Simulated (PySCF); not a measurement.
PySCF input for C3H7BO2, SMILES CB1OC[C@H]1O, C-PCM-M06-2X/def2-SVP. Geometry optimised at B3LYP-D3(BJ)/def2-SVP. The structure was generated by enumeration; whether it is a known compound was not checked. The values are those of a single conformer.

```python
import numpy as np
from pyscf import gto, scf, dft
from pyscf.solvent import pcm

mol = gto.M(
    atom='''
    C     2.17701265   -0.39937765    0.23542315
    B     0.73561689    0.14876992    0.02976629
    O     0.33495980    1.15243975   -0.81417989
    C    -1.07102271    0.92653378   -0.50209088
    C    -0.74649368   -0.15077918    0.56983459
    O    -1.23232322   -1.45689302    0.36833619
    H     2.92582158    0.11772813   -0.38404595
    H     2.19820842   -1.47687627   -0.00647706
    H     2.47548069   -0.32116905    1.29552421
    H    -1.60438427    0.52128287   -1.37669624
    H    -1.54936526    1.86079259   -0.16314434
    H    -0.94295447    0.22306724    1.59430871
    H    -2.15896124   -1.49131048    0.63944779
    ''',
    basis='def2-SVP',
    charge=0,
    spin=0,
    max_memory=1600,
    verbose=3,
)
mf = dft.RKS(mol, xc='m06-2x').density_fit(auxbasis='def2-universal-jkfit')
mf.grids.level = 4
mf.conv_tol = 1e-9
mf.max_cycle = 100
mf.kernel()
res = {}
for name, eps in {'water': 78.355, 'methanol': 32.613, 'N,N-dimethylformamide': 37.219}.items():
    s = mf.PCM()
    s.with_solvent.method, s.with_solvent.eps, s.with_solvent.lebedev_order = 'C-PCM', eps, 29
    s.kernel(mf.make_rdm1())
    res[name] = (s.e_tot, eps, s.dip_moment(), s.mo_energy, s.converged)
    print(f'{name}: electrostatic solvation free energy {(s.e_tot - mf.e_tot) * 627.509474:.3f} kcal/mol')
```

Log of the run:

```
converged SCF energy = -293.493284664681

WARN: PCM is an experimental feature. It is still in testing.
Features and APIs may be changed in the future.

converged SCF energy = -293.503429678171
Dipole moment(X, Y, Z, Debye): -2.30560,  0.28229,  1.64597
water: electrostatic solvation free energy -6.366 kcal/mol

WARN: PCM is an experimental feature. It is still in testing.
Features and APIs may be changed in the future.

converged SCF energy = -293.503221300887
Dipole moment(X, Y, Z, Debye): -2.29471,  0.28033,  1.63752
methanol: electrostatic solvation free energy -6.235 kcal/mol

WARN: PCM is an experimental feature. It is still in testing.
Features and APIs may be changed in the future.

converged SCF energy = -293.503265384982
Dipole moment(X, Y, Z, Debye): -2.29701,  0.28074,  1.63930
N,N-dimethylformamide: electrostatic solvation free energy -6.263 kcal/mol
```

The run converged.
